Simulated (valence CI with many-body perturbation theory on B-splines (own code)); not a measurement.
**Energy levels of Rf32+**

Level of theory: configuration interaction combined with many-body perturbation theory (CI+MBPT): four valence electrons over a frozen Dirac-Fock core [Xe] 4f14, radial functions for each j: 9 s, 9 p, 10 d, 8 f, 5 g, 3 h, 1 i, with the one-electron correlation potential Σ1 (screened to all orders), the two-electron term Σ2, the three-electron term Σ3, Breit, model QED; selected single and double excitations, second order for the rest (own B-spline code, finite nucleus).

No measured spectrum was set against this ion. As an estimate, large intervals hold to a few tenths of a per cent, small ones and those within an open d or f shell to about a per cent. The list stops below the first excitations out of the core. Only levels of the ground parity were solved; by the run's estimate the other parity begins above the list, which can be wrong where configurations are misplaced.

Levels 1 to 34 of 34, with energies above the lowest level, (5d3/2^4) J=0. "Leading %" is the weight of the configuration and term that name the level; weights of strongly mixed levels are sums over their largest components and can fall short. In the jj column 3d3/2^4 stands for four electrons in 3d with j = 3/2. Lifetimes count E1, E2, E3, M1 and M2 decay at the calculated energies, and are blank where another channel may lead or the interval is too uncertain; long ones can be off by a factor of two.

```csv
No.,Configuration,Term,J,E (cm⁻¹),Leading %,Second component,Lifetime,Leading jj
1,5d⁴,³P,0,0,61,25 % 5d⁴ ⁵D,,5d3/2^4 (99 %)
2,5d⁴,⁵D,1,178110,56,44 % 5d⁴ ³P,7.34 μs,5d3/2^3 5d5/2 (99 %)
3,5d⁴,³F,4,207800,28,25 % 5d⁴ ¹G,,5d3/2^3 5d5/2 (99 %)
4,5d⁴,⁵D,2,213050,29,19 % 5d⁴ ³D,1.03 ms,5d3/2^3 5d5/2 (97 %)
5,5d⁴,³F,3,220070,31,20 % 5d⁴ ³G,57.6 ms,5d3/2^3 5d5/2 (98 %)
6,5d⁴,⁵D,2,376690,57,14 % 5d⁴ ³P,4.30 μs,5d3/2^2 5d5/2^2 (97 %)
7,5d⁴,⁵D,0,376980,67,23 % 5d⁴ ¹S,3.14 μs,5d3/2^2 5d5/2^2 (99 %)
8,5d⁴,³H,4,385440,40,33 % 5d⁴ ⁵D,7.26 μs,5d3/2^2 5d5/2^2 (99 %)
9,5d⁴,⁵D,3,387690,48,29 % 5d⁴ ³G,7.31 μs,5d3/2^2 5d5/2^2 (97 %)
10,5d⁴,³H,5,398640,66,34 % 5d⁴ ³G,14.6 μs,5d3/2^2 5d5/2^2 (100 %)
11,5d⁴,¹I,6,407490,55,45 % 5d⁴ ³H,10.9 ms,5d3/2^2 5d5/2^2 (100 %)
12,5d⁴,³D,1,407560,44,39 % 5d⁴ ³P,7.72 μs,5d3/2^2 5d5/2^2 (98 %)
13,5d⁴,³F,3,414690,45,21 % 5d⁴ ³G,11.2 μs,5d3/2^2 5d5/2^2 (99 %)
14,5d⁴,³G,4,418370,52,40 % 5d⁴ ¹G,34.8 μs,5d3/2^2 5d5/2^2 (99 %)
15,5d⁴,³F,2,420450,34,29 % 5d⁴ ³P,23.3 μs,5d3/2^2 5d5/2^2 (98 %)
16,5d⁴,³F,2,448650,53,28 % 5d⁴ ³P,6.30 μs,5d3/2^2 5d5/2^2 (98 %)
17,5d⁴,³F,4,459100,64,30 % 5d⁴ ¹G,22.9 μs,5d3/2^2 5d5/2^2 (98 %)
18,5d⁴,¹D,2,486730,48,26 % 5d⁴ ³P,93.9 μs,5d3/2^2 5d5/2^2 (97 %)
19,5d⁴,¹S,0,523670,51,48 % 5d⁴ ³P,20.0 μs,5d3/2^2 5d5/2^2 (93 %)
20,5d⁴,⁵D,4,584810,41,23 % 5d⁴ ³H,3.50 μs,5d3/2 5d5/2^3 (98 %)
21,5d⁴,³F,3,586650,40,34 % 5d⁴ ⁵D,3.14 μs,5d3/2 5d5/2^3 (98 %)
22,5d⁴,³D,1,597730,46,30 % 5d⁴ ³P,2.56 μs,5d3/2 5d5/2^3 (98 %)
23,5d⁴,³G,5,603090,66,34 % 5d⁴ ³H,6.27 μs,5d3/2 5d5/2^3 (100 %)
24,5d⁴,³H,6,605850,55,45 % 5d⁴ ¹I,7.50 μs,5d3/2 5d5/2^3 (100 %)
25,5d⁴,³F,2,619010,45,36 % 5d⁴ ³P,4.02 μs,5d3/2 5d5/2^3 (98 %)
26,5d⁴,³D,3,624090,36,30 % 5d⁴ ¹F,5.32 μs,5d3/2 5d5/2^3 (99 %)
27,5d⁴,¹S,0,639560,70,25 % 5d⁴ ³P,6.77 μs,5d3/2 5d5/2^3 (91 %)
28,5d⁴,³P,1,654070,87,10 % 5d⁴ ³D,4.47 μs,5d3/2 5d5/2^3 (99 %)
29,5d⁴,³F,3,655640,63,33 % 5d⁴ ¹F,6.22 μs,5d3/2 5d5/2^3 (100 %)
30,5d⁴,¹G,4,658610,62,24 % 5d⁴ ³F,5.72 μs,5d3/2 5d5/2^3 (98 %)
31,5d⁴,¹D,2,664570,56,27 % 5d⁴ ³P,6.19 μs,5d3/2 5d5/2^3 (95 %)
32,5d⁴,³F,4,807380,46,21 % 5d⁴ ¹G,2.50 μs,5d5/2^4 (99 %)
33,5d⁴,¹D,2,827060,30,25 % 5d⁴ ³D,2.45 μs,5d5/2^4 (97 %)
34,5d⁴,³P,0,880850,56,40 % 5d⁴ ¹S,2.05 μs,5d5/2^4 (96 %)
```

The ionisation energy to 5d³ ⁴F3/2 of the next ion comes out as 1037.2 eV (NIST: 1036 ± 4 eV (theoretical)). All 34 levels together are meant to be complete up to 882700 cm⁻¹.

The run behind this needed 2.6 min of wall time on one thread of AMD EPYC 7R43 (Zen 3). The host was shared, so the time is rough.
